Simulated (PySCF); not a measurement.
# Correlation energy of Cm⁸²⁺ (curium, charge +82)

[Ne] 3s2 3p2, high-spin 3P determinant. All numbers are calculated (PySCF 2.14, the non-relativistic Hamiltonian (point nucleus), in an uncontracted even-tempered set (16 s from 30 bohr⁻², ratio 2.5; 10 p from 39 bohr⁻², ratio 2.5; 4 d from 150 bohr⁻², ratio 2.7; 4 f from 220 bohr⁻², ratio 2.7)). Frozen: 1s2; 12 electrons correlated; the 17 highest virtual orbitals of each spin left out.

```json
{"level": "CCSD", "correlation energy (mhartree)": "-581.93"}
{"level": "(T)", "correlation energy (mhartree)": "-1.10"}
{"level": "CCSD(T)", "correlation energy (mhartree)": "-583.03"}
```

Diagnostics: T1 = 0.00051, D1 = 0.0022, largest double amplitude 0.081.

A non-relativistic calculation at this Z misses sizeable relativistic shifts. Spin-orbit coupling is strong in this species (close to jj coupling), so the high-spin LS determinant is a model state, not a physical level.

Cost of the coupled-cluster step: of the order of 26 core-seconds, for 12 correlated electrons.

At this charge a non-relativistic calculation is a model, useful for the Z dependence of the correlation energy.

Spin-orbit coupling is strong in this species, so the high-spin LS determinant is a model state.
